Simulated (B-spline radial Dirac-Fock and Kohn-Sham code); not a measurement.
Magnetic form factor of the 3d shell of Np⁷⁰⁺

System: the Np⁷⁰⁺ ion, [Ar] 3d5.

Input file task.json (cfg lists n, l and occupation; rrms is the nuclear radius in fm):

```json
{"items": [{
  "Z": 93,
  "q": 70,
  "cfg": [[1, 0, 2], [2, 0, 2], [2, 1, 6], [3, 0, 2], [3, 1, 6], [3, 2, 5]],
  "A": 237,
  "rrms": 5.7436,
  "do": ["scatter"],
  "s": [0.0, 0.05, 0.06, 0.07, 0.09, 0.11, 0.13, 0.16, 0.2, 0.25, 0.3, 0.38, 0.46, 0.57, 0.7, 0.86, 1.06, 1.3, 1.6, 1.96, 2.41, 2.97, 3.65],
  "pz": [0, 0.1, 0.2, 0.3, 0.4, 0.5, 0.6, 0.8, 1.0, 1.2, 1.4, 1.6, 1.8, 2.0, 2.5, 3.0, 4.0, 5.0, 7.0, 10.0, 15.0, 20.0, 30.0, 40.0, 60.0, 100.0],
  "hv_scatter": [2000, 5000, 17479.3, 20000, 30000, 200000, 500000, 1000000]
}]}
```

Launch: `python xray_run.py task.json out`

Level of theory: relativistic Hartree-Fock (Dirac-Fock) wave functions, averaged over the configuration; a radial finite-basis atomic code. ⟨j_K⟩ is the integral of the 3d radial density with the spherical Bessel function j_K(4πsr), s = sin θ/λ.

| s (Å⁻¹) | ⟨j0⟩ | ⟨j2⟩ | ⟨j4⟩ |
| --- | --- | --- | --- |
| 0 | 1.0000 | 0.0000 | 0.0000 |
| 0.05 | 0.9997 | 0.0001 | 0.0000 |
| 0.06 | 0.9995 | 0.0002 | 0.0000 |
| 0.07 | 0.9993 | 0.0003 | 0.0000 |
| 0.09 | 0.9989 | 0.0005 | 0.0000 |
| 0.11 | 0.9983 | 0.0007 | 0.0000 |
| 0.13 | 0.9976 | 0.0009 | 0.0000 |
| 0.16 | 0.9964 | 0.0014 | 0.0000 |
| 0.2 | 0.9944 | 0.0022 | 0.0000 |
| 0.25 | 0.9913 | 0.0035 | 0.0000 |
| 0.3 | 0.9875 | 0.0050 | 0.0000 |
| 0.38 | 0.9800 | 0.0080 | 0.0000 |
| 0.46 | 0.9709 | 0.0116 | 0.0001 |
| 0.57 | 0.9556 | 0.0176 | 0.0001 |
| 0.7 | 0.9339 | 0.0261 | 0.0003 |
| 0.86 | 0.9019 | 0.0384 | 0.0006 |
| 1.06 | 0.8548 | 0.0561 | 0.0014 |
| 1.3 | 0.7897 | 0.0799 | 0.0030 |
| 1.6 | 0.6992 | 0.1113 | 0.0064 |

Radial moments of the shell: ⟨r²⟩ = 0.01895, ⟨r⁴⟩ = 0.0006012, ⟨r⁶⟩ = 2.872e-05 in powers of bohr.

Values without a named source are computed, but for edge energies of neutral atoms, which are taken from tables.
